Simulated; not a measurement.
Species: Si29H35(CH3)1 nanodot, groups spread as far apart as possible (charge 0, multiplicity 1).

Method: PBE-D3(BJ)/def2-SVP run with an electronic-structure code. No frequencies were computed at this level.

Input:
```yaml
crystal:
  periodic: [false, false, false]
  atoms:
    - { symbol: Si, position_ang: [0.185373, 0.185585, -0.064439] }
    - { symbol: Si, position_ang: [-1.204954, -1.20385, 1.339385] }
    - { symbol: Si, position_ang: [-1.218844, 1.573564, -1.462068] }
    - { symbol: Si, position_ang: [1.573703, -1.218861, -1.46145] }
    - { symbol: Si, position_ang: [1.582888, 1.583105, 1.331556] }
    - { symbol: Si, position_ang: [-2.544814, -2.54464, -0.123287] }
    - { symbol: Si, position_ang: [-2.550168, 0.127526, -2.799482] }
    - { symbol: Si, position_ang: [-2.543724, 0.23742, 2.680341] }
    - { symbol: Si, position_ang: [-2.557264, 2.900529, -0.011891] }
    - { symbol: Si, position_ang: [0.128617, -2.552322, -2.797584] }
    - { symbol: Si, position_ang: [0.236874, -2.541658, 2.680852] }
    - { symbol: Si, position_ang: [0.231282, 2.914376, -2.787656] }
    - { symbol: Si, position_ang: [0.130045, 2.916099, 2.663567] }
    - { symbol: Si, position_ang: [2.901084, -2.556202, -0.010585] }
    - { symbol: Si, position_ang: [2.913186, 0.231294, -2.78827] }
    - { symbol: Si, position_ang: [2.916234, 0.130991, 2.663949] }
    - { symbol: Si, position_ang: [2.917511, 2.917077, -0.114514] }
    - { symbol: Si, position_ang: [-3.921385, -1.297479, -1.561287] }
    - { symbol: Si, position_ang: [-3.911908, 1.643669, 1.414716] }
    - { symbol: Si, position_ang: [-1.294356, -3.923266, -1.556561] }
    - { symbol: Si, position_ang: [-1.288498, -1.291165, -4.156744] }
    - { symbol: Si, position_ang: [-1.289752, 1.667028, 4.032739] }
    - { symbol: Si, position_ang: [-1.306255, 4.263674, 1.410362] }
    - { symbol: Si, position_ang: [1.645913, -3.910124, 1.418382] }
    - { symbol: Si, position_ang: [1.666357, -1.287517, 4.03349] }
    - { symbol: Si, position_ang: [1.66261, 1.663609, -4.142846] }
    - { symbol: Si, position_ang: [1.656006, 4.273479, -1.534165] }
    - { symbol: Si, position_ang: [4.264429, -1.304624, 1.41095] }
    - { symbol: Si, position_ang: [4.272995, 1.655703, -1.535173] }
    - { symbol: H, position_ang: [-3.382184, 1.006596, -3.647321] }
    - { symbol: H, position_ang: [-3.381553, -0.640992, 3.524926] }
    - { symbol: H, position_ang: [-3.407201, 3.742971, -0.878701] }
    - { symbol: H, position_ang: [1.008247, -3.384768, -3.644413] }
    - { symbol: H, position_ang: [-0.641513, -3.379582, 3.525485] }
    - { symbol: H, position_ang: [-0.637037, 3.760174, -3.632801] }
    - { symbol: H, position_ang: [0.999379, 3.764647, 3.504958] }
    - { symbol: H, position_ang: [3.742888, -3.406831, -0.877334] }
    - { symbol: H, position_ang: [3.758245, -0.637168, -3.634005] }
    - { symbol: H, position_ang: [3.764432, 1.000829, 3.505166] }
    - { symbol: H, position_ang: [3.759666, 3.758447, 0.761124] }
    - { symbol: H, position_ang: [-4.632449, -2.205787, -2.480891] }
    - { symbol: H, position_ang: [-5.03513, -0.610907, -0.900523] }
    - { symbol: H, position_ang: [-4.998519, 0.939766, 0.729452] }
    - { symbol: H, position_ang: [-4.650708, 2.546157, 2.315598] }
    - { symbol: H, position_ang: [-2.200442, -4.63987, -2.473995] }
    - { symbol: H, position_ang: [-0.604463, -5.032611, -0.891927] }
    - { symbol: H, position_ang: [-2.190075, -2.192562, -4.894922] }
    - { symbol: H, position_ang: [-0.594273, -0.598458, -5.244538] }
    - { symbol: H, position_ang: [-2.19791, 2.57402, 4.756996] }
    - { symbol: H, position_ang: [-0.602945, 0.979743, 5.128499] }
    - { symbol: H, position_ang: [-2.213522, 4.981142, 2.323829] }
    - { symbol: H, position_ang: [-0.626561, 5.36446, 0.724692] }
    - { symbol: H, position_ang: [0.945857, -5.00154, 0.73692] }
    - { symbol: H, position_ang: [2.550464, -4.642853, 2.322268] }
    - { symbol: H, position_ang: [0.979252, -0.599944, 5.128875] }
    - { symbol: H, position_ang: [2.572655, -2.196015, 4.758177] }
    - { symbol: H, position_ang: [0.982137, 0.983982, -5.246631] }
    - { symbol: H, position_ang: [2.574838, 2.575333, -4.856112] }
    - { symbol: H, position_ang: [0.970128, 5.364268, -0.838267] }
    - { symbol: H, position_ang: [2.560723, 5.00509, -2.438256] }
    - { symbol: H, position_ang: [4.98256, -2.211662, 2.324097] }
    - { symbol: H, position_ang: [5.364697, -0.62452, 0.724852] }
    - { symbol: H, position_ang: [5.364273, 0.969538, -0.84034] }
    - { symbol: H, position_ang: [5.003952, 2.560623, -2.439598] }
    - { symbol: C, position_ang: [-3.619572, -3.616118, 1.040382] }
    - { symbol: H, position_ang: [-4.266876, -4.290787, 0.486814] }
    - { symbol: H, position_ang: [-4.253763, -2.995784, 1.667909] }
    - { symbol: H, position_ang: [-3.000677, -4.221846, 1.696769] }
basis:
  gaussian: { orbitals: def2-svp }
hamiltonian:
  xc: pbe
  dispersion: d3bj
relax:
  max_steps: 150
  f_tol: 0.02
scf:
  lower_state_search: "off"
```

Output:

```
Functional definition: PBE
these checks for a lower state are left out or cut short: stability, starts, cluster_reference, orbital_swaps, neighbouring_geometries, increment
8046 factors; their error is unknown
mean field evaluation 1: about -229911.2710 eV, gradient 6.5e1 eV
mean field evaluation 2: about -229888.6683 eV, gradient 1.1e2 eV
mean field evaluation 4: about -229923.8095 eV, gradient 2.0e1 eV
mean field evaluation 8: about -229925.1388 eV, gradient 6.1e-1 eV
mean field evaluation 16: about -229924.2354 eV, gradient 2.0e-2 eV
mean field -229924.23536047 eV, -8449.5598012530 hartree, gradient 4.7e-6 eV, S^2 0.000000; 0 other end points of the search recorded, 0 dependent functions left out
reference -229924.23545963 eV, -8449.5598048972 hartree; 225, 225 occupied and 501, 501 virtual orbitals, 8046 factors
relax step   1: F+E_penalty+E_count = -229929.54258830 eV  Δ(F+E_penalty+E_count) = +0.000e0 eV  max|allowed force component| = 6.944e-1 eV/Å  Δτ_max = 0.0000 Å  (25 SCF iters, accepted)
these checks for a lower state are left out or cut short: stability, starts, cluster_reference, orbital_swaps, neighbouring_geometries, increment
8046 factors; their error is unknown
mean field evaluation 32: about -229924.8733 eV, gradient 7.7e-1 eV
mean field -229924.87783383 eV, -8449.5834117134 hartree, gradient 7.6e-6 eV, S^2 0.000000; 0 other end points of the search recorded, 0 dependent functions left out
reference -229924.87793352 eV, -8449.5834153769 hartree; 225, 225 occupied and 501, 501 virtual orbitals, 8046 factors
relax step   2: F+E_penalty+E_count = -229930.27242834 eV  Δ(F+E_penalty+E_count) = -7.298e-1 eV  max|allowed force component| = 3.416e-1 eV/Å  Δτ_max = 0.1942 Å  (20 SCF iters, accepted)
these checks for a lower state are left out or cut short: stability, starts, cluster_reference, orbital_swaps, neighbouring_geometries, increment
8046 factors; their error is unknown
mean field -229925.07675025 eV, -8449.5907217570 hartree, gradient 3.7e-6 eV, S^2 0.000000; 0 other end points of the search recorded, 0 dependent functions left out
reference -229925.07684975 eV, -8449.5907254138 hartree; 225, 225 occupied and 501, 501 virtual orbitals, 8046 factors
relax step   3: F+E_penalty+E_count = -229930.45842251 eV  Δ(F+E_penalty+E_count) = -1.860e-1 eV  max|allowed force component| = 6.468e-1 eV/Å  Δτ_max = 0.2000 Å  (20 SCF iters, accepted)
these checks for a lower state are left out or cut short: stability, starts, cluster_reference, orbital_swaps, neighbouring_geometries, increment
8046 factors; their error is unknown
mean field -229925.15578457 eV, -8449.5936262148 hartree, gradient 2.8e-6 eV, S^2 0.000000; 0 other end points of the search recorded, 0 dependent functions left out
reference -229925.15588449 eV, -8449.5936298869 hartree; 225, 225 occupied and 501, 501 virtual orbitals, 8046 factors
relax step   4: F+E_penalty+E_count = -229930.52098883 eV  Δ(F+E_penalty+E_count) = -6.257e-2 eV  max|allowed force component| = 5.815e-2 eV/Å  Δτ_max = 0.1118 Å  (21 SCF iters, accepted)
these checks for a lower state are left out or cut short: stability, starts, cluster_reference, orbital_swaps, neighbouring_geometries, increment
8046 factors; their error is unknown
mean field -229925.15911431 eV, -8449.5937485804 hartree, gradient 1.9e-6 eV, S^2 0.000000; 0 other end points of the search recorded, 0 dependent functions left out
reference -229925.15921430 eV, -8449.5937522551 hartree; 225, 225 occupied and 501, 501 virtual orbitals, 8046 factors
relax step   5: F+E_penalty+E_count = -229930.52172727 eV  Δ(F+E_penalty+E_count) = -7.384e-4 eV  max|allowed force component| = 1.176e-2 eV/Å  Δτ_max = 0.0143 Å  (15 SCF iters, accepted)
Total energy: -229930.52182726 eV, -8449.7908246465 hartree
Atom 0 at     0.185283     0.185233    -0.069007 Å, force    -0.001491    -0.001428    -0.004512 eV/Å
Atom 1 at    -1.179717    -1.179543     1.270856 Å, force     0.004164     0.004173     0.000987 eV/Å
Atom 2 at    -1.174257     1.541656    -1.426793 Å, force     0.001598    -0.000312    -0.000003 eV/Å
Atom 3 at     1.542464    -1.174544    -1.425791 Å, force    -0.000339     0.001604    -0.000005 eV/Å
Atom 4 at     1.540184     1.540980     1.294289 Å, force    -0.002291    -0.002266     0.000669 eV/Å
Atom 5 at    -2.560902    -2.561142    -0.051529 Å, force    -0.004558    -0.004649    -0.002406 eV/Å
Atom 6 at    -2.534915     0.178450    -2.788057 Å, force    -0.000285     0.000289    -0.001164 eV/Å
Atom 7 at    -2.536939     0.176223     2.643625 Å, force    -0.000123     0.001176     0.001444 eV/Å
Atom 8 at    -2.540464     2.899181    -0.064856 Å, force    -0.000281     0.001405     0.000419 eV/Å
Atom 9 at     0.180042    -2.536772    -2.786265 Å, force     0.000428    -0.000314    -0.001135 eV/Å
Atom 10 at     0.176007    -2.536114     2.644331 Å, force     0.001277    -0.000111     0.001572 eV/Å
Atom 11 at     0.187846     2.907186    -2.784201 Å, force     0.000138     0.000599    -0.000710 eV/Å
Atom 12 at     0.174668     2.899184     2.655992 Å, force    -0.001090    -0.000125    -0.000259 eV/Å
Atom 13 at     2.900463    -2.539279    -0.062845 Å, force     0.001448    -0.000262     0.000504 eV/Å
Atom 14 at     2.907445     0.187511    -2.783816 Å, force     0.000605     0.000162    -0.000728 eV/Å
Atom 15 at     2.898021     0.176435     2.657305 Å, force    -0.000172    -0.001084    -0.000283 eV/Å
Atom 16 at     2.904173     2.904429    -0.063273 Å, force     0.001330     0.001327    -0.000363 eV/Å
Atom 17 at    -3.888256    -1.292944    -1.535127 Å, force     0.002443    -0.002024     0.001064 eV/Å
Atom 18 at    -3.901932     1.645270     1.399699 Å, force     0.000371     0.001306    -0.001834 eV/Å
Atom 19 at    -1.290711    -3.889795    -1.532205 Å, force    -0.002020     0.002558     0.000931 eV/Å
Atom 20 at    -1.278965    -1.281593    -4.150789 Å, force     0.001543     0.001449     0.000118 eV/Å
Atom 21 at    -1.294716     1.643942     4.011019 Å, force     0.000861     0.001001     0.001054 eV/Å
Atom 22 at    -1.293506     4.259913     1.406020 Å, force    -0.000240    -0.000727    -0.000195 eV/Å
Atom 23 at     1.647408    -3.900617     1.402599 Å, force     0.001240     0.000310    -0.001915 eV/Å
Atom 24 at     1.642245    -1.292613     4.012180 Å, force     0.001025     0.000862     0.001065 eV/Å
Atom 25 at     1.660410     1.659941    -4.143029 Å, force     0.000386     0.000364    -0.000342 eV/Å
Atom 26 at     1.652719     4.266759    -1.528807 Å, force     0.000278    -0.001155     0.000231 eV/Å
Atom 27 at     4.260073    -1.291084     1.408022 Å, force    -0.000711    -0.000134    -0.000124 eV/Å
Atom 28 at     4.266645     1.653016    -1.528758 Å, force    -0.001123     0.000356     0.000243 eV/Å
Atom 29 at    -3.400665     1.066378    -3.652735 Å, force    -0.000482    -0.000240     0.000777 eV/Å
Atom 30 at    -3.402946    -0.710685     3.510800 Å, force    -0.000752    -0.001671    -0.002565 eV/Å
Atom 31 at    -3.406521     3.765319    -0.950960 Å, force     0.000463    -0.000058    -0.000577 eV/Å
Atom 32 at     1.068575    -3.402955    -3.649893 Å, force    -0.000199    -0.000477     0.000775 eV/Å
Atom 33 at    -0.710834    -3.402291     3.511404 Å, force    -0.001744    -0.000789    -0.002640 eV/Å
Atom 34 at    -0.696564     3.774185    -3.651103 Å, force     0.000196    -0.000082     0.000171 eV/Å
Atom 35 at     1.057949     3.764702     3.525580 Å, force    -0.000054    -0.000715     0.000116 eV/Å
Atom 36 at     3.767269    -3.405353    -0.948277 Å, force    -0.000018     0.000485    -0.000566 eV/Å
Atom 37 at     3.774676    -0.696882    -3.650501 Å, force    -0.000033     0.000189     0.000214 eV/Å
Atom 38 at     3.762753     1.060377     3.527005 Å, force    -0.000767    -0.000043     0.000155 eV/Å
Atom 39 at     3.769285     3.769591     0.824745 Å, force    -0.000384    -0.000353     0.000309 eV/Å
Atom 40 at    -4.513629    -2.261227    -2.514058 Å, force    -0.000231     0.000152     0.000243 eV/Å
Atom 41 at    -5.010923    -0.578584    -0.831570 Å, force    -0.000341     0.000917    -0.000225 eV/Å
Atom 42 at    -5.017157     0.933514     0.684396 Å, force     0.000417    -0.000505     0.000183 eV/Å
Atom 43 at    -4.524317     2.617184     2.374897 Å, force    -0.000122     0.000089     0.000938 eV/Å
Atom 44 at    -2.257545    -4.518285    -2.510553 Å, force     0.000138    -0.000046     0.000156 eV/Å
Atom 45 at    -0.574996    -5.010113    -0.826277 Å, force     0.000675    -0.000375    -0.000271 eV/Å
Atom 46 at    -2.249076    -2.251780    -4.783500 Å, force    -0.000539    -0.000603     0.000872 eV/Å
Atom 47 at    -0.558276    -0.562111    -5.257380 Å, force    -0.000636    -0.000599    -0.000375 eV/Å
Atom 48 at    -2.272259     2.615526     4.630129 Å, force    -0.000034     0.000625     0.001480 eV/Å
Atom 49 at    -0.583471     0.930957     5.127860 Å, force    -0.000304    -0.000010     0.000160 eV/Å
Atom 50 at    -2.268418     4.878090     2.380826 Å, force    -0.000480     0.000722     0.000149 eV/Å
Atom 51 at    -0.581426     5.377363     0.694902 Å, force     0.000467     0.000000     0.000240 eV/Å
Atom 52 at     0.937932    -5.018123     0.688613 Å, force    -0.000576     0.000465     0.000023 eV/Å
Atom 53 at     2.619792    -4.519956     2.379282 Å, force     0.000037    -0.000275     0.000932 eV/Å
Atom 54 at     0.928205    -0.580729     5.127941 Å, force    -0.000056    -0.000347     0.000170 eV/Å
Atom 55 at     2.613553    -2.269495     4.632753 Å, force     0.000693     0.000008     0.001482 eV/Å
Atom 56 at     0.951850     0.951436    -5.264381 Å, force    -0.000080    -0.000108     0.000131 eV/Å
Atom 57 at     2.637113     2.636347    -4.755964 Å, force     0.000186     0.000202    -0.000826 eV/Å
Atom 58 at     0.937576     5.378763    -0.812117 Å, force    -0.000044     0.000079    -0.000369 eV/Å
Atom 59 at     2.626242     4.892398    -2.500188 Å, force     0.000479     0.000158    -0.000214 eV/Å
Atom 60 at     4.878838    -2.265387     2.383053 Å, force     0.000685    -0.000497     0.000195 eV/Å
Atom 61 at     5.377082    -0.578114     0.697102 Å, force     0.000006     0.000441     0.000267 eV/Å
Atom 62 at     5.379093     0.938428    -0.812213 Å, force     0.000072    -0.000042    -0.000338 eV/Å
Atom 63 at     4.891700     2.626702    -2.500358 Å, force     0.000208     0.000461    -0.000207 eV/Å
Atom 64 at    -3.638261    -3.636869     1.095694 Å, force     0.001399     0.001530     0.011763 eV/Å
Atom 65 at    -4.300785    -4.300736     0.504733 Å, force     0.002479     0.002423    -0.002334 eV/Å
Atom 66 at    -4.266852    -2.992696     1.743254 Å, force    -0.004704    -0.000601    -0.002290 eV/Å
Atom 67 at    -2.995171    -4.263956     1.745773 Å, force    -0.000434    -0.004858    -0.002421 eV/Å
Dipole moment:    -0.142764    -0.142558     0.082563 e Å
Checks for a lower state left out: stability, starts, cluster_reference, orbital_swaps, neighbouring_geometries, increment
```

Cost: around 18 core-minutes (rough).
